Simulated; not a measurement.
Question: Sg12+, 94 electrons, occupied as [Rn] 5f7.75 6f0.25 (fractional occupations, a model configuration). Calculated with a radial shooting solver on a logarithmic mesh with Libxc functionals: Dirac Kohn-Sham, OLYP, spin-unpolarised, spherical densities, finite nucleus; open shells fill j = l - 1/2 first; Fermi nuclear charge, rms radius 5.97 fm (estimated from 0.836 A^(1/3) + 0.57 fm). Some entries of the table are withheld. Estimate them.

| orbital | occ. | eigenvalue (eV) | <1/r> (bohr^-1) | <r^2> (bohr^2) |
|---|---|---|---|---|
| 1s1/2 | 2 | -165333.3 | 162.6 | 0.0001705 |
| 2s1/2 | 2 | -32917.15 | 42.71 | 0.002447 |
| 2p1/2 | 2 | -31985.69 | 42.98 | 0.001613 |
| 2p3/2 | 4 | -24018.51 | 26.91 | 0.002764 |
| 3s1/2 | 2 | -8852.903 | 15.19 | 0.01601 |
| 3p1/2 | 2 | -8407.710 | 15.16 | 0.01410 |
| 3p3/2 | 4 | -6505.245 | 10.88 | 0.02007 |
| 3d3/2 | 4 | -5808.218 | 10.79 | 0.01478 |
| 3d5/2 | 6 | -5461.086 | 10.08 | 0.01632 |
| 4s1/2 | 2 | -2612.627 | (1) | 0.07227 |
| 4p1/2 | 2 | -2399.822 | 6.412 | 0.07060 |
| 4p3/2 | 4 | -1868.783 | 4.949 | 0.09524 |
| 4d3/2 | 4 | -1535.714 | 4.782 | 0.09134 |
| 4d5/2 | 6 | -1445.026 | 4.529 | 0.09855 |
| 4f5/2 | 6 | (2) | 4.309 | 0.08620 |
| 4f7/2 | 8 | (3) | 4.214 | 0.08942 |
| 5s1/2 | 2 | -807.0534 | 3.002 | 0.2836 |
| 5p1/2 | 2 | -714.8188 | 2.898 | 0.2968 |
| 5p3/2 | 4 | -566.6851 | 2.341 | 0.3947 |
| 5d3/2 | 4 | -430.6322 | 2.147 | 0.4496 |
| 5d5/2 | 6 | -408.2814 | 2.048 | 0.4837 |
| 6s1/2 | 2 | -291.3084 | 1.409 | 1.092 |
| 6p1/2 | 2 | (4) | (5) | 1.214 |
| 5f5/2 | 6 | -248.1562 | 1.712 | 0.6536 |
| 5f7/2 | 1.75 | -243.4318 | 1.678 | 0.6762 |
| 6p3/2 | 4 | (6) | (7) | 1.583 |
| 6d3/2 | 0 | -171.6112 | 0.9710 | 2.045 |
| 6d5/2 | 0 | -166.4123 | 0.9370 | 2.176 |
| 7s1/2 | 0 | -145.7549 | 0.7417 | 3.660 |
| 6f5/2 | 0.25 | -116.6662 | 0.7325 | 3.526 |
| 6f7/2 | 0 | -115.6651 | 0.7238 | 3.605 |

Answer: 
(1) 4s1/2 <1/r> (bohr^-1): 6.503
(2) 4f5/2 eigenvalue (eV): -1006.676
(3) 4f7/2 eigenvalue (eV): -980.5658
(4) 6p1/2 eigenvalue (eV): -256.7763
(5) 6p1/2 <1/r> (bohr^-1): 1.325
(6) 6p3/2 eigenvalue (eV): -219.0230
(7) 6p3/2 <1/r> (bohr^-1): 1.113

Cost: the calculation behind this took 0.28 s on one thread (processor not recorded).
